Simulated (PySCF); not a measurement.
The PySCF input:
```python
from pyscf import gto, scf, dft, solvent

mol = gto.Mole()
mol.atom = '''
    I    -1.797867   -0.091827   -0.103441
    C    -0.020816    0.827455    0.166200
    I     1.801123   -0.037621    0.077441
    H    -0.047696    1.895992    0.380823
'''
mol.basis = 'def2-svp'
mol.ecp = {'I': 'def2-svp'}
mol.charge = 1
mol.spin = 0
mol.verbose = 4
mol.build()

mf = dft.RKS(mol)
mf.xc = 'pbe0'
mf = mf.PCM()
mf.with_solvent.method = 'IEF-PCM'
mf.with_solvent.eps = 7.4257
mf.with_solvent.vdw_scale = 1.1
mf.kernel()
```

Q: Estimate the total energy that PBE0/def2-SVP, IEF-PCM(tetrahydrofuran) in PySCF returns for this input.

A: -633.7841 Eh

Q: What is the computed number of basis functions (PBE0/def2-SVP, IEF-PCM(tetrahydrofuran))?

A: 71

Q: What HOMO-LUMO gap does PBE0/def2-SVP, IEF-PCM(tetrahydrofuran) give?

A: 3.76 eV

Q: Predict the nuclear repulsion energy from PBE0/def2-SVP, IEF-PCM(tetrahydrofuran).

A: 183.1462 Eh
